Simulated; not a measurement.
Two structures of C₂H₅BO₂, closed shell, reached by relaxing down either side of one saddle point (PBE0-D4/def2-TZVP). Energies are electronic, without zero-point energy. Program: an electronic-structure code. Basis: def2-TZVPP and def2-QZVPP. Cores are frozen in the correlated methods. Extrapolation: Hartree–Fock as exp(−7.88 √X), correlation as X^−2.97. First:

```
10
angstrom
B -1.1513 -0.2349 -0.4604
C 0.1563 -1.0723 -0.4228
H -1.9739 -0.3472 0.4025
H -1.4133 0.4470 -1.4092
O -0.1032 1.9160 0.8064
C 1.0098 1.7521 1.0831
O 2.1194 1.5893 1.3591
H 0.4993 -1.3645 0.5722
H 0.9878 -0.6724 -1.0071
H -0.1307 -2.0132 -0.9239
```

Second:

```
10
angstrom
B -1.7052 1.0262 -0.3146
C 1.2828 -0.9977 -0.0280
H -2.0874 1.1233 0.8108
H -2.3381 1.3671 -1.2672
O -0.4960 0.4563 -0.5874
C 0.4056 0.1301 0.4017
O 0.4658 0.7217 1.4331
H 2.0052 -1.2243 0.7516
H 1.7952 -0.7265 -0.9533
H 0.6720 -1.8763 -0.2468
```

**Question.** Which bonds change from the first to the second?

**Answer.** CH₅B ([BH2][CH3]) + CO₂ → C₂H₅BO₂ ([BH2][O][C]([CH3])[O]); bonds formed: B1–O5, C2–C6; bonds broken: B1–C2.

**Question.** Give the saddle point's structure and its height above each. (Judge from chemistry; the value comes from the calculation.)

**Answer.** Computed: 1.258 eV above the first and 2.062 eV above the second (CCSD(T) at an estimated basis limit (MP2 extrapolated from triple and quadruple zeta, plus CCSD(T) − MP2 in triple zeta)).
```
10
angstrom
B -1.0087 0.2630 -0.1975
C 0.4295 -0.7614 -0.2014
H -1.8222 -0.2784 0.4903
H -1.2536 0.5253 -1.3373
O -0.4604 1.5398 0.5346
C 0.6322 0.9695 0.6226
O 1.7303 1.0655 1.0053
H 0.7649 -1.2881 0.6899
H 1.2536 -0.5934 -0.8919
H -0.2654 -1.4420 -0.7147
```

The T1 diagnostic stays at or below 0.017.

Labels in which every atom is bracketed show which atoms are joined, not bond orders.

For scale, one of the runs: CCSD(T)/def2-TZVPP, 225 basis functions, launched by `dft run in.yaml --threads 4 --pin off --events-out ev --progress --plain --max-ram 9574MiB`. The run took 100 s on 4 CPU threads of an Intel Xeon (shared host), with 4 GiB of host memory at its peak.
